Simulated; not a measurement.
Input (CAM-B3LYP/def2-TZVPD):

Input:
```yaml
crystal:
  periodic: [false, false, false]
  atoms:
    - {symbol: Te, position_ang: [-0.01161377, -0.05806005, 0.29664959]}
    - {symbol: F, position_ang: [0.40269439, 1.65596319, -0.79263972]}
    - {symbol: N, position_ang: [-0.25377935, -1.49297415, -1.00422763]}
    - {symbol: H, position_ang: [-1.24387820, -1.43372680, -1.26242809]}
basis:
  gaussian:
    orbitals: def2-TZVPD
hamiltonian:
  xc: {name: CAM-B3LYP}
total_charge: -1
output: {forces: true}
```

Output:

```
Functional definition: CAM-B3LYP
integrals: 0.07 GiB planned
904 factors; their error is unknown
integrals: 0.10 GiB planned
264 factors; integrals over basis functions are off by at most 4.0e-5 eV
mean field: 0.64 GiB planned
mean field evaluation 1: about -11513.0152 eV, gradient 4.7e1 eV
mean field evaluation 2: about -11493.9972 eV, gradient 1.0e2 eV
mean field evaluation 4: about -11517.4358 eV, gradient 4.4e0 eV
mean field evaluation 8: about -11517.5835 eV, gradient 4.3e-1 eV
mean field evaluation 16: about -11517.5837 eV, gradient 2.7e-4 eV
mean field -11517.58367583 eV, -423.2633931882 hartree, gradient 5.3e-5 eV, S^2 0.000000; 0 other end points of the search recorded, 0 dependent functions left out
the calculation of the forces begins
reference -11517.58379999 eV, -423.2633977511 hartree; 21, 21 occupied and 124, 124 virtual orbitals, 904 factors
Total energy: -11517.58379999 eV, -423.2633977511 hartree
Atom 0 at    -0.011614    -0.058060     0.296650 Å, force     0.005184    -0.190043    -0.565076 eV/Å
Atom 1 at     0.402694     1.655963    -0.792640 Å, force    -0.061589    -0.281943     0.164167 eV/Å
Atom 2 at    -0.253779    -1.492974    -1.004228 Å, force    -0.110470     0.527018     0.380413 eV/Å
Atom 3 at    -1.243878    -1.433727    -1.262428 Å, force     0.166875    -0.055032     0.020496 eV/Å
Dipole moment:    -0.222919     0.079185     0.638795 e Å
```

It need not be the lowest isomer of its formula. Whether it binds its extra electron was not tested at this geometry.
